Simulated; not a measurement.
Reactions of CH₄ClFSSi, SMILES `C[Si](F)(S)Cl`.

Gas-phase electronic energies from the program, PBE0-D4/def2-TZVP geometries. CCSD(T)/CBS is the MP2 limit (def2-TZVPP, def2-QZVPP) plus CCSD(T) − MP2 in def2-TZVPP, frozen cores. This one scheme is used for every species, atoms too. Open shells (•) are unrestricted, without spin–orbit coupling. Spin–orbit coupling would lower the free atoms: a little for C, Cl, F, S, Si. Elements past krypton have def2 core potentials. Bonds to Sn are less sure, by a few kJ/mol each and by 10 to 20 or more in all where they break to atoms, as the def2 sets lack core-valence functions. One conformer a species, not always the lowest. Close contacts that the SMILES don't draw, and that count in the energies: S···B 2.10 Å in `B[Si](C)(F)S`.

```json
{"reaction": "`C[Si](F)(S)Cl` → `CF` + `S[Si]Cl`", "MP2/CBS(def2) (kJ/mol)": "411"}
{"reaction": "`C[Si](F)(S)Cl` + `BB(N)O` → `B[Si](C)(F)S` + `NB(O)Cl`", "MP2/CBS(def2) (kJ/mol)": "-3"}
{"reaction": "`C[Si](F)(S)Cl` + `N[SiH](N)F` → `C[Si](F)(F)Cl` + `N[SiH](N)S`", "MP2/CBS(def2) (kJ/mol)": "3"}
{"reaction": "`C[Si](F)(S)Cl` → `FCS[SiH2]Cl`", "MP2/CBS(def2) (kJ/mol)": "310"}
{"reaction": "`C[Si](F)(S)Cl` + `C[NH][SnH2][O]C` → `C[SiH](F)S` + `C[NH][SnH]([Cl])[O]C`", "MP2/CBS(def2) (kJ/mol)": "1"}
{"reaction": "`C[Si](F)(S)Cl` + `BOC(C)C` → `BO[Si](C)(F)S` + `CC(C)Cl`", "MP2/CBS(def2) (kJ/mol)": "-16"}
{"reaction": "`C[Si](F)(S)Cl` + BH₃ → `B[Si](C)(F)S` + HCl", "MP2/CBS(def2) (kJ/mol)": "122"}
{"reaction": "`C[Si](F)(S)Cl` + HCl → `C[Si](S)(Cl)Cl` + H–F", "MP2/CBS(def2) (kJ/mol)": "34"}
{"reaction": "`C[Si](F)(S)Cl` → C• + Cl• + F• + 4 H• + S• + Si•", "MP2/CBS(def2) (kJ/mol)": "3396"}
{"reaction": "`C[Si](F)(S)Cl` + H₂O → `C[Si](O)(S)Cl` + H–F", "MP2/CBS(def2) (kJ/mol)": "31"}
```

Problem. Give the CCSD(T)/CBS values in the same order. (An estimate is asked.)

Solution. The program gave: 387, 2, 2, 299, 0, -15, 117, 43, 3321, 34 kJ/mol.

Largest T1 diagnostic: 0.014, for `S[Si]Cl`.

Wall-clock times of runs on species here (2 to 14 atoms): PBE0-D4/def2-TZVPP single point (22 runs), 0.15 to 10 s each on 2 to 4 threads, plus one NVIDIA H100 GPU for 3 of the runs; PBE0-D4/def2-TZVP vibrational analysis (16 runs), 0.8 s to 3.5 min each on 2 to 4 threads. They ran on various AMD EPYC, Arm Neoverse and Intel Xeon processors (where recorded). Some hosts and some GPUs were shared with other jobs. The program was a development build.
